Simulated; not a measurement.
InMe3 adduct: PBE-D4/def2-TZVP single points on relaxed structures, gas phase. Core potentials for In, no spin–orbit coupling. Binding counts from free atoms in the multiplicity of their measured ground term, without zero-point energy. The structures are stationary points that may keep the symmetry of their start.

```csv
species,atoms,state,geometry,HOMO (eV),LUMO (eV),gap (eV),binding per atom (eV),point group (within 0.1 Å)
In(H2S)Me3 (C3H11InS),16,singlet,r2SCAN-D4/def2-SVP,-5.56,-1.30,4.26,3.45,–
In(NHMe2)Me3 (C5H16InN),23,singlet,PBE-D4/def2-SVP,-5.32,-0.49,4.83,3.74,–
In(NH2tBu)Me3 (C7H20InN),29,singlet,PBE-D4/def2-SVP,-5.25,-0.71,4.54,3.88,–
```

The gap (eV) runs from 4.26 (In(H2S)Me3) to 4.83 (In(NHMe2)Me3).

Cost: 9 of the runs behind this took 1.5 to 29 s of wall time each (median 4.9 s), on 2 threads of AMD EPYC 7R13, plus one NVIDIA H100 GPU for 6 of the runs. Shared hosts and GPUs; development build.
